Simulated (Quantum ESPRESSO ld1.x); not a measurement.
Results of a calculation; reference values are marked as such.
Species: K5+. Configuration: [He] 2s2 2p5.75 3s2 3p2 4f0.25 (fractional occupations, a model configuration). Level of theory: Dirac Kohn-Sham, BLYP, spin-unpolarised, spherical densities, point nucleus; open shells fill j = l - 1/2 first (ld1.x of Quantum ESPRESSO 7.5).

Spin-orbit splittings of the eigenvalues, e(l+1/2) - e(l-1/2), with zeta = 2 splitting/(2l+1) and mean radii in bohr:

| shell | occ. | splitting (eV) | zeta (eV) | <r> j=l-1/2 | <r> j=l+1/2 |
|---|---|---|---|---|---|
| 2p | 5.75 | 2.972 | 1.982 | 0.3444 | 0.3468 |
| 3p | 2 | 0.4171 | 0.2781 | 1.170 | 1.175 |
| 4f | 0.25 | 0.001799 | 0.0005140 | 2.916 | 2.916 |

Cost: the run behind this took 1.2 s (wall time) on one thread (processor not recorded).
